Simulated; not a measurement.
The cluster SiC3, relaxed as a singlet with RKS PBE-D4/def2-TZVP, starting from the GFN1-xTB geometry. Force threshold 0.02 eV/Å.

The structure comes from a short search, and lower isomers may exist.

Start:

```xyz
4

Si   -0.9327   -0.9440    0.8746
C    -0.3103   -0.1037   -0.6869
C     0.4674    0.2633    0.5393
C     0.7755    0.7845   -0.7270
```

Problem. Estimate the energy that the relaxation releases and the steps that it takes.

Solution. 6.0 kJ/mol, in 4 steps; 2 s on 4 threads of Arm Neoverse V2 on a shared host. No frequencies were taken in this run, so the end may be a saddle point.

Problem. Does the start keep its bonding and symmetry?

Solution. By distances, no bond broke or formed. The bond that changes most is C2–C4, from 1.40 to 1.44 Å (atoms count from 1). Point group C2v at the start, C2v at the end, both within 0.05 Å.

Problem. Predict the relaxed structure.

Solution. 
```xyz
4

Si   -0.9289   -0.9400    0.8708
C    -0.3184   -0.1136   -0.6719
C     0.4537    0.2508    0.5450
C     0.7935    0.8028   -0.7439
```
Bond lengths: 3 × C–C 1.44 to 1.49 Å; 2 × C–Si 1.85 Å.
